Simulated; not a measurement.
Species: Te. Configuration: [Kr] 4d10 5s2 5p4. Method: Dirac Kohn-Sham, exchange-only PBE, spin-unpolarised, spherical densities, finite nucleus; open shells fill j = l - 1/2 first; Fermi nuclear charge, rms radius 4.7423 fm; computed with a radial shooting solver on a logarithmic mesh with Libxc functionals.

Spin-orbit splittings of the eigenvalues, e(l+1/2) - e(l-1/2), with zeta = 2 splitting/(2l+1) and mean radii in bohr:

[
 {"shell": "2p", "occ.": "6", "splitting (eV)": "274.5", "zeta (eV)": "183.0", "<r> j=l-1/2": "0.1008", "<r> j=l+1/2": "0.1064"},
 {"shell": "3p", "occ.": "6", "splitting (eV)": "51.16", "zeta (eV)": "34.10", "<r> j=l-1/2": "0.3123", "<r> j=l+1/2": "0.3237"},
 {"shell": "3d", "occ.": "10", "splitting (eV)": "10.70", "zeta (eV)": "4.280", "<r> j=l-1/2": "0.2947", "<r> j=l+1/2": "0.2983"},
 {"shell": "4p", "occ.": "6", "splitting (eV)": "9.722", "zeta (eV)": "6.482", "<r> j=l-1/2": "0.8018", "<r> j=l+1/2": "0.8305"},
 {"shell": "4d", "occ.": "10", "splitting (eV)": "1.466", "zeta (eV)": "0.5863", "<r> j=l-1/2": "0.9661", "<r> j=l+1/2": "0.9785"},
 {"shell": "5p", "occ.": "4", "splitting (eV)": "0.7689", "zeta (eV)": "0.5126", "<r> j=l-1/2": "2.635", "<r> j=l+1/2": "2.786"}
]

Run time: the run behind this needed 0.18 s of wall time on one thread (processor not recorded).
